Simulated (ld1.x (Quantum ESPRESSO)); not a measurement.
**Logarithmic derivatives: Au (Z = 79), PAW**

| Property | Result |
| --- | --- |
| Element | gold (Au) |
| Generator | ld1.x (Quantum ESPRESSO) 7.5 |
| Type | PAW |
| Functional | PBEsol |
| Relativity | scalar-relativistic |
| Frozen core | [Kr] 4d10 |
| Valence charge | 33 |
| Reference configuration | 4f14 5s2 5p6 5d10 6s1 6p0 |
| Partial waves | 5s (bound): rcut 1.20, rcutus 1.40 bohr; 6s (bound): rcut 1.20, rcutus 1.40 bohr; 5p (bound): rcut 1.50, rcutus 1.65 bohr; 6p (bound, empty): rcut 1.50, rcutus 1.65 bohr; 5d (bound): rcut 1.70, rcutus 2.10 bohr; 5d channel at 1.95 Ry: rcut 1.70, rcutus 2.10 bohr; 4f (bound): rcut 0.85, rcutus 1.05 bohr; 4f channel at -2.85 Ry: rcut 0.85, rcutus 1.05 bohr |
| Local potential | all-electron potential smoothed inside 1.45 bohr (lloc = -1) |
| Core correction | Bessel-smoothed model core, default radius (core density twice the valence density) |
| Augmentation charge | PSQ, inside the norm-conserving radii |

The phase is arctan(r·u′/u) with u = r·R(r), unwrapped; energies in Ry, scanned from -10 to 5 Ry. A pole is an energy at which the radial function vanishes at the test radius. The pseudo phase is shifted by a multiple of π to meet the all-electron one at the reference energy, and phase errors are pseudo minus all-electron; the curves can meet again beyond the range given. Levels narrower than the energy grid can be missing from the lists of poles. n/a: not evaluated, since a narrow level or a reset projector energy made the automatic matching unsafe.

Task: For each channel, where are the poles, and over which energies does the pseudopotential scatter like the atom?

Result:

| channel | radius (bohr) | reference energy (Ry) | poles, all-electron | poles, pseudo | unbroken range about the reference energy with phases within 0.05 rad | phase error 1 Ry above the reference energy (rad) |
| --- | --- | --- | --- | --- | --- | --- |
| s | 2.31 | -0.43 | -7.94, 2.92 | -7.94, 3.50 | below 4.1 | +0.009 |
| p | 2.31 | -0.05 | -4.30 | -4.30 | the whole range | -0.000 |
| d | 2.31 | -0.51 | 0.12 | -2.23, 0.11 | -0.9 to 3.0 | -0.005 |
| f | 2.31 | -5.97 | 4.69 | 4.72 | n/a | n/a |

The ghost test of this file was not conclusive. Its overlap operator is not positive definite in a basis up to 400 Ry (lowest eigenvalue s -1.64, p -0.04, d -1.30), so the file is unfit for use: the generalised eigenproblem breaks down once the basis is large enough, and its test numbers describe a broken file.

Phases in the p channel:

```csv
E (Ry),all-electron,pseudo
-10.00,1.426,1.426
-9.52,1.422,1.422
-9.04,1.418,1.418
-8.56,1.413,1.413
-8.08,1.407,1.407
-7.60,1.400,1.400
-7.12,1.393,1.393
-6.64,1.383,1.383
-6.16,1.371,1.371
-5.68,1.355,1.355
-5.20,1.324,1.324
-4.72,1.207,1.207
-4.24,-1.624,-1.624
-3.76,-1.744,-1.744
-3.28,-1.781,-1.781
-2.80,-1.810,-1.810
-2.32,-1.840,-1.840
-1.84,-1.876,-1.876
-1.36,-1.922,-1.922
-0.88,-1.987,-1.987
-0.40,-2.087,-2.087
0.08,-2.261,-2.261
0.56,-2.608,-2.608
1.04,-3.263,-3.263
1.52,-3.910,-3.910
2.00,-4.249,-4.249
2.48,-4.421,-4.420
2.96,-4.521,-4.520
3.44,-4.586,-4.585
3.92,-4.633,-4.632
4.40,-4.669,-4.668
4.88,-4.699,-4.698
```

Timing: the run behind this took 2.2 s (wall time) on one thread (processor not recorded).
